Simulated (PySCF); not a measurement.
BeF2, charge +2, singlet, geometry from GFN2-xTB of the parent state (such geometries of metal compounds can be far from the true shape) (a state made from the parent by changing its charge); B3LYP/def2-SVP (PySCF).

Here is a job for PySCF.
```python
from pyscf import gto, scf, dft

mol = gto.M(
    atom='''
Be    0.00000000    0.00000000    0.00000000
F    -0.00000000   -0.00000000   -1.40271250
F     0.00000000    0.00000000    1.40271250
''',
    basis='def2-svp',
    charge=2,
    verbose=4,
)

mf = dft.RKS(mol)
mf.xc = 'b3lyp'
mf.kernel()
mf.analyze()
```

The log (banner, timings and long lists left out):

```
PySCF version 2.14.0

[INPUT] verbose = 4
[INPUT] num. atoms = 3
[INPUT] num. electrons = 20
[INPUT] charge = 2
[INPUT] spin (= nelec alpha-beta = 2S) = 0
[INPUT] symmetry False subgroup None
[INPUT] Mole.unit = angstrom
[INPUT] Symbol           X                Y                Z      unit          X                Y                Z       unit  Magmom
[INPUT]  1 Be     0.000000000000   0.000000000000   0.000000000000 AA    0.000000000000   0.000000000000   0.000000000000 Bohr   0.0
[INPUT]  2 F      0.000000000000   0.000000000000  -1.402712500000 AA    0.000000000000   0.000000000000  -2.650742456504 Bohr   0.0
[INPUT]  3 F      0.000000000000   0.000000000000   1.402712500000 AA    0.000000000000   0.000000000000   2.650742456504 Bohr   0.0

nuclear repulsion = 42.4409394145272
number of shells = 17
number of NR pGTOs = 67
number of NR cGTOs = 37
basis = def2-svp
ecp = {}

******** <class 'pyscf.dft.rks.RKS'> ********
method = RKS
initial guess = minao
damping factor = 0
level_shift factor = 0
DIIS = <class 'pyscf.scf.diis.CDIIS'>
diis_start_cycle = 1
diis_space = 8
diis_damp = 0
SCF conv_tol = 1e-09
SCF conv_tol_grad = None
SCF max_cycles = 50
direct_scf = True
direct_scf_tol = 1e-13
XC library pyscf.dft.libxc version 7.1.2
    S. Lehtola, C. Steigemann, M. J. T. Oliveira, and M. A. L. Marques,  SoftwareX 7, 1–5 (2018)
XC functionals = b3lyp
    P. J. Stephens, F. J. Devlin, C. F. Chabalowski, and M. J. Frisch,  J. Phys. Chem. 98, 11623 (1994)
radial grids:
    Treutler-Ahlrichs [JCP 102, 346 (1995); DOI:10.1063/1.469408] (M4) radial grids

becke partition: Becke, JCP 88, 2547 (1988); DOI:10.1063/1.454033
pruning grids: <function nwchem_prune>
grids dens level: 3
symmetrized grids: False
atomic radii adjust function: <function treutler_atomic_radii_adjust>
small_rho_cutoff = 0
Set gradient conv threshold to 3.16228e-05
Initial guess from minao.
tot grids = 42248
init E= -214.376933437893

WARN: HOMO -0.541750817493038 == LUMO -0.541750817493032

cycle= 1 E= -212.866444830459  delta_E= 1.51  |g|= 0.423  |ddm|= 2.17
  HOMO = -1.23916192446121  LUMO = -1.18833395098836  gap/eV = 1.38310
cycle= 2 E= -212.882796039043  delta_E= -0.0164  |g|= 0.327  |ddm|= 0.455
  HOMO = -1.16856266553551  LUMO = -1.11432903069125  gap/eV = 1.47577
cycle= 3 E= -212.899541423078  delta_E= -0.0167  |g|= 0.0578  |ddm|= 0.219
  HOMO = -1.17314211388268  LUMO = -1.11968732091618  gap/eV = 1.45458
cycle= 4 E= -212.900130786253  delta_E= -0.000589  |g|= 0.0046  |ddm|= 0.0453
  HOMO = -1.17235101529641  LUMO = -1.11882104341496  gap/eV = 1.45662
cycle= 5 E= -212.900134005029  delta_E= -3.22e-06  |g|= 0.00028  |ddm|= 0.00279
  HOMO = -1.17230395309855  LUMO = -1.11876670897876  gap/eV = 1.45682
cycle= 6 E= -212.900134021133  delta_E= -1.61e-08  |g|= 1.26e-05  |ddm|= 0.000238
  HOMO = -1.17230559099897  LUMO = -1.11876818516589  gap/eV = 1.45683
cycle= 7 E= -212.90013402118  delta_E= -4.66e-11  |g|= 5.45e-07  |ddm|= 1.43e-05
  HOMO = -1.17230562255213  LUMO = -1.11876819714284  gap/eV = 1.45683
Extra cycle  E= -212.900134021161  delta_E= 1.92e-11  |g|= 9.58e-06  |ddm|= 5.65e-06
converged SCF energy = -212.900134021161
**** SCF Summaries ****
Total Energy =                        -212.900134021160738
Nuclear Repulsion Energy =              42.440939414527215
One-electron Energy =                 -365.750863465218060
Two-electron Energy =                  110.409790029530114
Two-electron Coulomb Energy =          133.331099187818410
DFT Exchange-Correlation Energy =      -22.921309158288295
HOMO-LUMO gap [eV] =                     1.456827549328940
**** MO energy ****
MO #1   energy= -25.5330221116801  occ= 2
MO #2   energy= -25.5328659327598  occ= 2
MO #3   energy= -4.86526363390796  occ= 2
MO #4   energy= -1.93462810227538  occ= 2
MO #5   energy= -1.92748039867359  occ= 2
MO #6   energy= -1.24027104287282  occ= 2
MO #7   energy= -1.22700825729678  occ= 2
MO #8   energy= -1.19317481801114  occ= 2
MO #9   energy= -1.17830015818612  occ= 2
MO #10  energy= -1.17230562255213  occ= 2
MO #11  energy= -1.11876819714284  occ= 0
MO #12  energy= -0.583118148847626 occ= 0
MO #13  energy= -0.569774830730638 occ= 0
MO #14  energy= -0.562867460273281 occ= 0
MO #15  energy= -0.337754542746488 occ= 0
MO #16  energy= -0.274431576144408 occ= 0
MO #17  energy= -0.261739451529917 occ= 0
MO #18  energy= -0.256695195267601 occ= 0
 ** Mulliken pop on meta-lowdin orthogonal AOs  **
 ** Mulliken pop  **
pop of  0 Be 1s           1.99990
pop of  0 Be 2s           0.21827
pop of  0 Be 3s           0.00188
pop of  0 Be 2px          0.02337
pop of  0 Be 2py          0.02886
pop of  0 Be 2pz          0.01862
pop of  0 Be 3px          0.00535
pop of  0 Be 3py          0.00607
pop of  0 Be 3pz          0.00937
pop of  1 F 1s            1.99996
pop of  1 F 2s            1.93664
pop of  1 F 3s            0.00215
pop of  1 F 2px           1.98054
pop of  1 F 2py           0.98200
pop of  1 F 2pz           1.93182
pop of  1 F 3px           0.00267
pop of  1 F 3py           0.00034
pop of  1 F 3pz           0.00150
pop of  1 F 3dxy          0.00000
pop of  1 F 3dyz          0.00109
pop of  1 F 3dz^2         0.00385
pop of  1 F 3dxz          0.00153
pop of  1 F 3dx2-y2       0.00006
pop of  2 F 1s            1.99996
pop of  2 F 2s            1.93664
pop of  2 F 3s            0.00215
pop of  2 F 2px           1.98054
pop of  2 F 2py           0.98201
pop of  2 F 2pz           1.93182
pop of  2 F 3px           0.00267
pop of  2 F 3py           0.00034
pop of  2 F 3pz           0.00150
pop of  2 F 3dxy          0.00000
pop of  2 F 3dyz          0.00109
pop of  2 F 3dz^2         0.00385
pop of  2 F 3dxz          0.00153
pop of  2 F 3dx2-y2       0.00006
 ** Mulliken atomic charges  **
charge of    0Be =      1.68830
charge of    1F =      0.15585
charge of    2F =      0.15584

WARN: System has nonzero charge 2; the dipole moment is origin-dependent.
Location of origin: [0. 0. 0.]

Dipole moment(X, Y, Z, Debye):  0.00000,  0.00000, -0.00007
```
